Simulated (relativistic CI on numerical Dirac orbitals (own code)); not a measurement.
**Inner-shell lines of Mc CVII**

Computed by Dirac-Coulomb-Breit CI, orbitals from a KLI potential per configuration, model QED, unscaled Slater integrals (own radial code, finite nucleus).

Configuration list: 1s2.2s2.2p5, 1s.2s2.2p6, 1s.2s2.2p5.3p, 1s2.2s.2p6, 1s.2s.2p6.3p. Levels of other configurations are missing.

The table holds the strongest lines. The upper levels have an inner-shell vacancy. Auger decay, open to those above the ionisation limit, is not computed, and radiative decays to configurations outside the model are missing too. Absolute energies can be off by a few tenths of a per cent, so close lines can change order. LS names give the leading component, which can be well under half, for lower levels too. Brackets number the levels in order of energy.

| λ (Å) | Upper | Lower | A (s⁻¹) | gA (s⁻¹) |
| --- | --- | --- | --- | --- |
| 0.0753719 | 1s.2s2.2p6 2S_1/2 [4] | 1s2.2s2.2p5 2P°_1/2 [2] | 1.11e+17 | 2.21e+17 |
| 0.0699068 | 1s.2s2.2p6 2S_1/2 [4] | 1s2.2s2.2p5 2P°_3/2 [1] | 1.54e+17 | 3.07e+17 |
| 0.0629843 | 1s.2s2.2p5.3p 2D_5/2 [5] | 1s2.2s2.2p5 2P°_3/2 [1] | 1.25e+16 | 7.52e+16 |
| 0.0629741 | 1s.2s2.2p5.3p 4P_3/2 [6] | 1s2.2s2.2p5 2P°_3/2 [1] | 1.01e+16 | 4.04e+16 |
| 0.062969 | 1s.2s.2p6.3p 4P°_3/2 [19] | 1s2.2s.2p6 2S_1/2 [3] | 1.23e+16 | 4.93e+16 |
| 0.0629596 | 1s.2s2.2p5.3p 2P_1/2 [7] | 1s2.2s2.2p5 2P°_3/2 [1] | 1.27e+16 | 2.55e+16 |
| 0.0628525 | 1s.2s2.2p5.3p 4D_3/2 [16] | 1s2.2s2.2p5 2P°_1/2 [2] | 1.26e+16 | 5.05e+16 |
| 0.0627962 | 1s.2s.2p6.3p 2P°_1/2 [21] | 1s2.2s.2p6 2S_1/2 [3] | 9.02e+15 | 1.80e+16 |
| 0.0627317 | 1s.2s2.2p5.3p 4D_1/2 [18] | 1s2.2s2.2p5 2P°_1/2 [2] | 1.11e+16 | 2.22e+16 |
| 0.0617889 | 1s.2s2.2p5.3p 2P_3/2 [10] | 1s2.2s2.2p5 2P°_3/2 [1] | 1.50e+16 | 6.01e+16 |
| 0.0617849 | 1s.2s2.2p5.3p 4P_5/2 [11] | 1s2.2s2.2p5 2P°_3/2 [1] | 1.16e+16 | 6.98e+16 |
| 0.0617773 | 1s.2s2.2p5.3p 2P_1/2 [12] | 1s2.2s2.2p5 2P°_3/2 [1] | 2.39e+16 | 4.77e+16 |
| 0.0617677 | 1s.2s2.2p5.3p 2D_5/2 [13] | 1s2.2s2.2p5 2P°_3/2 [1] | 1.78e+16 | 1.07e+17 |
| 0.0617675 | 1s.2s.2p6.3p 2P°_3/2 [27] | 1s2.2s.2p6 2S_1/2 [3] | 1.84e+16 | 7.37e+16 |
| 0.0617629 | 1s.2s.2p6.3p 2P°_1/2 [28] | 1s2.2s.2p6 2S_1/2 [3] | 2.98e+16 | 5.95e+16 |
| 0.0617627 | 1s.2s2.2p5.3p 2P_3/2 [14] | 1s2.2s2.2p5 2P°_3/2 [1] | 1.45e+16 | 5.81e+16 |
| 0.0616513 | 1s.2s2.2p5.3p 2D_3/2 [23] | 1s2.2s2.2p5 2P°_1/2 [2] | 1.76e+16 | 7.04e+16 |
| 0.0616481 | 1s.2s2.2p5.3p 2P_1/2 [24] | 1s2.2s2.2p5 2P°_1/2 [2] | 2.96e+16 | 5.93e+16 |
| 0.0616111 | 1s.2s.2p6.3p 2P°_3/2 [29] | 1s2.2s.2p6 2S_1/2 [3] | 1.12e+16 | 4.48e+16 |
| 0.0615549 | 1s.2s2.2p5.3p 2D_3/2 [25] | 1s2.2s2.2p5 2P°_1/2 [2] | 1.20e+16 | 4.80e+16 |

Timing: the run behind this took 0.2 s of wall time on one thread (processor not recorded).
